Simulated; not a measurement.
Reactions of GeH$_{6}$OSSi (`O[SiH](S)[GeH3]`).

Isolated molecules relaxed with PBE0-D4/def2-TZVP; ΔE leaves out vibrations. CCSD(T)/CBS is the MP2 limit (def2-TZVPP, def2-QZVPP) plus CCSD(T) − MP2 in def2-TZVPP, frozen cores. This one scheme is used for every species, atoms too. Functionals use def2-TZVPP. No spin–orbit coupling; open shells (•) take unrestricted orbitals. Spin–orbit coupling would lower the free atoms: a little for O, S, Si; clearly for Ge. Bonds to Ga, Ge are less sure, by a few kJ/mol each and by 10 to 20 or more in all where they break to atoms, as the def2 sets lack core-valence functions. Scalar relativity is left out up to krypton. Each species was taken in one conformer, which may not be the lowest. Close contacts that the SMILES don't draw, and that count in the energies: Ga···O 2.24 Å in `O[SiH]([GeH3])[CH2][GaH2]`.

```json
{"reaction": "`O[SiH](S)[GeH3]` → `[OH][GeH3]` + `[SiH]S`", "r2SCAN-D4 (kJ/mol)": "264", "PBE0-D4 (kJ/mol)": "261", "ωB97M-V (kJ/mol)": "243", "B2PLYP (kJ/mol)": "237"}
{"reaction": "`O[SiH](S)[GeH3]` + H₂ → `S[SiH2][GeH3]` + H₂O", "r2SCAN-D4 (kJ/mol)": "75", "PBE0-D4 (kJ/mol)": "63", "ωB97M-V (kJ/mol)": "71", "B2PLYP (kJ/mol)": "69"}
{"reaction": "`O[SiH](S)[GeH3]` → Ge• + 6 H• + O• + S• + Si•", "r2SCAN-D4 (kJ/mol)": "3073", "PBE0-D4 (kJ/mol)": "3025", "ωB97M-V (kJ/mol)": "3064", "B2PLYP (kJ/mol)": "3009"}
{"reaction": "`O[SiH](S)[GeH3]` → `O[SiH2][S][GeH3]`", "r2SCAN-D4 (kJ/mol)": "-37", "PBE0-D4 (kJ/mol)": "-36", "ωB97M-V (kJ/mol)": "-42", "B2PLYP (kJ/mol)": "-42"}
{"reaction": "`O[SiH](S)[GeH3]` → `[OH][GeH]([SiH3])[SH]`", "r2SCAN-D4 (kJ/mol)": "68", "PBE0-D4 (kJ/mol)": "66", "ωB97M-V (kJ/mol)": "68", "B2PLYP (kJ/mol)": "62"}
{"reaction": "`O[SiH](S)[GeH3]` + `[CH3][GaH2]` → `O[SiH]([GeH3])[CH2][GaH2]` + H₂S", "r2SCAN-D4 (kJ/mol)": "24", "PBE0-D4 (kJ/mol)": "24", "ωB97M-V (kJ/mol)": "21", "B2PLYP (kJ/mol)": "28"}
{"reaction": "`O[SiH](S)[GeH3]` + `N=C=C[SiH3]` → `N=C=C[SiH2][GeH3]` + `O[SiH2]S`", "r2SCAN-D4 (kJ/mol)": "-10", "PBE0-D4 (kJ/mol)": "-10", "ωB97M-V (kJ/mol)": "-10", "B2PLYP (kJ/mol)": "-12"}
{"reaction": "`O[SiH](S)[GeH3]` → `O[SiH]` + `[SH][GeH3]`", "r2SCAN-D4 (kJ/mol)": "237", "PBE0-D4 (kJ/mol)": "232", "ωB97M-V (kJ/mol)": "208", "B2PLYP (kJ/mol)": "205"}
{"reaction": "`O[SiH](S)[GeH3]` + NH₃ → `N[SiH](O)S` + GeH₄", "r2SCAN-D4 (kJ/mol)": "-57", "PBE0-D4 (kJ/mol)": "-51", "ωB97M-V (kJ/mol)": "-64", "B2PLYP (kJ/mol)": "-63"}
{"reaction": "`O[SiH](S)[GeH3]` + H–F → `[F][GeH3]` + `O[SiH2]S`", "r2SCAN-D4 (kJ/mol)": "-47", "PBE0-D4 (kJ/mol)": "-35", "ωB97M-V (kJ/mol)": "-52", "B2PLYP (kJ/mol)": "-58"}
```

Task: Give the CCSD(T)/CBS values in the same order. (Estimate.)

Result: the program gave: 251, 68, 3083, -41, 67, 20, -11, 218, -58, -41 kJ/mol.

Largest T1 diagnostic: 0.016, for `[SiH]S`.

Wall-clock times of runs on species here (2 to 14 atoms): PBE0-D4/def2-TZVPP single point (21 runs), 0.05 to 8.5 s each on 2 to 4 threads, plus one NVIDIA H100 GPU for one of the runs; wB97M-V/def2-TZVPP single point (21 runs), 0.15 to 31 s each on 2 to 4 threads, plus one NVIDIA H100 GPU for one of the runs; PBE0-D4/def2-TZVP relaxation (21 runs), 0.15 s to 2.2 min each on 2 to 4 threads, plus one NVIDIA H100 GPU for one of the runs; PBE0-D4/def2-TZVP vibrational analysis (17 runs), 0.15 s to 4.4 min each on 2 to 4 threads, plus one NVIDIA H100 GPU for one of the runs. They ran on various AMD EPYC, Arm Neoverse and Intel Xeon processors (where recorded). Some hosts and some GPUs were shared, and the program was a development build.
